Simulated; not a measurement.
`F[SiH2]C1(F)CO1` and `COC1(F)CO1` differ in one atom or group.

PBE0-D4/def2-TZVP geometries, multiplicity 1. Each molecule was computed in one conformer, which needn't be the lowest.

```csv
property,`F[SiH2]C1(F)CO1`
LUMO energy (B3LYP/def2-TZVPP) / eV,-0.48
LUMO energy (ωB97M-V/def2-TZVPP) / eV,1.51
size of the dipole moment (PBE/def2-TZVPP) / D,1.32
HOMO–LUMO gap (ωB97M-V/def2-TZVPP) / eV,12.37
LUMO energy (PBE/def2-TZVPP) / eV,-1.14
HOMO energy (PBE0/def2-TZVPP) / eV,-8.51
```

Q: What does the change do to each property? (An estimate is asked.)

A: the program gave:
| property | `COC1(F)CO1` | shift |
| --- | --- | --- |
| LUMO energy (B3LYP/def2-TZVPP) / eV | 1.17 | 1.65 |
| LUMO energy (ωB97M-V/def2-TZVPP) / eV | 3.12 | 1.61 |
| size of the dipole moment (PBE/def2-TZVPP) / D | 0.98 | -0.34 |
| HOMO–LUMO gap (ωB97M-V/def2-TZVPP) / eV | 14.07 | 1.70 |
| LUMO energy (PBE/def2-TZVPP) / eV | 0.47 | 1.61 |
| HOMO energy (PBE0/def2-TZVPP) / eV | -8.50 | 0.01 |

Dipoles are sizes alone; their direction can turn.

Positive LUMOs are unbound, so they and the gaps depend on the basis.

B3LYP here is the variant with VWN-RPA as its local correlation; programs differ in this.

Wall-clock times of runs on species here (10 to 11 atoms): PBE0-D4/def2-TZVPP single point (2 runs), 1.9 to 2.7 s each; PBE0-D4/def2-TZVP vibrational analysis, 1.7 min. They ran on 4 threads of Arm Neoverse V2 or Intel Xeon Platinum 8559C. The hosts were shared, so the times are rough. The program was a development build.
